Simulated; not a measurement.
Consider the cleavage of the Si–Al bond: `N[SiH2][AlH][S][SiH3]` + `O=CO` → `N[SiH2]OC=O` + `[AlH2][S][SiH3]`.

Program: an electronic-structure code. Geometries: PBE0-D4/def2-TZVP. ΔE: electronic, gas phase. CCSD(T)/CBS adds triple-zeta CCSD(T) − MP2 to the extrapolated MP2 energy (def2 sets, frozen cores). This one scheme is used for every species. Each species was taken in one conformer, which may not be the lowest. Close contacts that the SMILES don't draw, and that count in the energies: H···Al 2.00 Å in `N[SiH2][AlH][S][SiH3]`.

```tsv
species	CCSD(T)/def2-TZVPP energy (Eh)
`N[SiH2][AlH][S][SiH3]`	-1277.39999
`O=CO`	-189.50862
`N[SiH2]OC=O`	-535.11315
`[AlH2][S][SiH3]`	-931.83487
```

(1) Work out ΔE.

Largest T1 diagnostic among the species: 0.016.

Results:

(1) ΔE = (-535.11315) + (-931.83487) − (-1277.39999) − (-189.50862) = -0.03941 Eh = -24.7 kcal/mol. CCSD(T)/CBS gives -24.6 kcal/mol.

The D4 term adds +2.3 kcal/mol with B3LYP and +1.4 kcal/mol with PBE0; it sums over pairs of atoms, weighted by their polarisabilities, and B3LYP, whose exchange is more repulsive, gets the larger term. In def2-TZVPP, CCSD(T) changes the Hartree–Fock value by +10.5 kcal/mol (the triples alone add +1.5 kcal/mol) and MP2 changes it by +9.2 kcal/mol. From PBE to PBE0 (25 % exact exchange), in def2-TZVPP and without D4, ΔE moves by −2.0 kcal/mol.

B3LYP here is the variant with VWN-RPA as its local correlation; programs differ in this.

Wall-clock times of runs on species here (5 to 13 atoms): PBE0-D4/def2-TZVPP single point (4 runs), 1.4 to 3.2 s each on 2 to 4 threads; PBE0-D4/def2-TZVP vibrational analysis (2 runs), 51 to 71 s each on 2 threads. They ran on various AMD EPYC and Intel Xeon processors. The hosts were shared, so the times are rough. The program was a development build.
